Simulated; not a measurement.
`BC(C)[SeH]` + `CC(=O)[SiH2]N` → `N[SiH2]C(=O)[SeH]` + `BC(C)C`  (redistribution)

Gas-phase electronic energies from the program, PBE0-D4/def2-TZVP geometries. CCSD(T)/CBS adds triple-zeta CCSD(T) − MP2 to the extrapolated MP2 energy (def2 sets, frozen cores). Functionals use def2-TZVPP. For Se outer-core shells are correlated without core-valence functions, which leaves a few kJ/mol of doubt a bond. Scalar relativity is left out up to krypton. Each species was taken in one conformer, which may not be the lowest.

```
             level  ΔE (kcal/mol)  difference from CCSD(T)/CBS
            PBE-D4           -9.0                         -3.8
           PBE0-D4           -6.7                         -1.5
           ωB97X-V           -4.5                          0.7
           ωB97M-V           -4.9                          0.3
               PBE           -8.9                         -3.7
              PBE0           -6.6                         -1.4
SCS-MP2/def2-TZVPP           -5.1                          0.1
     HF/def2-QZVPP           -1.6                          3.6
    MP2/def2-QZVPP           -5.8                         -0.6
SCS-MP2/def2-QZVPP           -5.0                          0.2
       CCSD(T)/CBS           -5.2                            0
```

Largest T1 diagnostic among the species: 0.014.

In def2-TZVPP, CCSD(T) changes the Hartree–Fock value by −3.7 kcal/mol (the triples alone add −1.1 kcal/mol) and MP2 changes it by −4.2 kcal/mol. From PBE to PBE0 (25 % exact exchange), in def2-TZVPP and without D4, ΔE moves by +2.3 kcal/mol.

CCSD(T)/CBS has its own doubt, a few kJ/mol and more with outer-core shells, so smaller differences from it don't rank the levels.

Wall times of runs on species here (10 to 13 atoms): PBE0-D4/def2-TZVPP single point (4 runs), 2.4 to 6 s each on 2 to 4 threads; wB97M-V/def2-TZVPP single point (4 runs), 8.5 to 21 s each on 2 to 4 threads; MP2/def2-QZVPP single point (4 runs), 20 to 57 s each on 2 to 4 threads; PBE0-D4/def2-TZVP vibrational analysis, 5.3 min on 2 threads. They ran on Arm Neoverse V2 or Intel Xeon Platinum 8488C (where recorded). Some hosts were shared with other jobs. The program was a development build.
